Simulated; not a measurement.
Results of a calculation; reference values are marked as such.
Cd4+, configuration [Kr] 4d8.

Level of theory: scalar-relativistic Kohn-Sham, LDA (Slater exchange, Perdew-Wang correlation), spin-polarised, spherical densities, point nucleus; open shells are filled with parallel spins first (spin-orbit coupling, left out, can overturn this in heavy ions) (a radial shooting solver on a logarithmic mesh with Libxc functionals).

Energy parts (hartree):
part                        energy
total                  -5585.24206
kinetic                 5810.65986
electron-nucleus      -13421.85614
Hartree                 2173.40711
exchange-correlation    -147.45289

Orbitals (lengths in bohr, moments of r in powers of bohr; r(max) is where P^2 peaks; r(90%) holds 90 % of the orbital's charge):
orbital  occ.  eigenvalue (hartree)  r(90%)   r(max)
1s up       1             -975.6516  0.0546  0.01970
1s down     1             -975.6512  0.0546  0.01970
2s up       1             -146.6267   0.204   0.1114
2s down     1             -146.6096   0.204   0.1113
2p up       3             -131.8587   0.187  0.08900
2p down     3             -131.8452   0.187  0.08900
3s up       1             -28.95895   0.528   0.3242
3s down     1             -28.94711   0.528   0.3243
3p up       3             -24.11543   0.538   0.3173
3p down     3             -24.10262   0.538   0.3173
3d up       5             -16.51482   0.529   0.2654
3d down     5             -16.49793   0.529   0.2654
4s up       1              -5.88692    1.26   0.7924
4s down     1              -5.82653    1.26   0.7917
4p up       3              -4.44042    1.39   0.8401
4p down     3              -4.37951    1.39   0.8394
4d up       5              -2.33217    1.77   0.9550
4d down     3              -2.27430    1.78   0.9552
5s up       0              -1.64626    2.99    1.929
5s down     0              -1.61925    3.02    1.942
5p up       0              -1.29523    3.42    2.184
5p down     0              -1.27490    3.46    2.204
5d up       0              -0.81980    4.58    2.897
5d down     0              -0.80957    4.63    2.934
4f up       0              -0.67035    4.34    2.313
4f down     0              -0.65116    4.52    2.451

The highest occupied level is 4d down at -61.887 eV. For comparison, the ionisation energy in NIST's Atomic Spectra Database is 68 eV (theoretical). In exact Kohn-Sham theory the highest level is minus the ionisation energy, but local and semilocal functionals leave it too shallow, through self-interaction and a potential that decays too fast; potentials with the right tail come closer. Spin moment in Bohr magnetons: 2.

Timing: the calculation behind this took 0.28 s of wall time on one thread (processor not recorded).
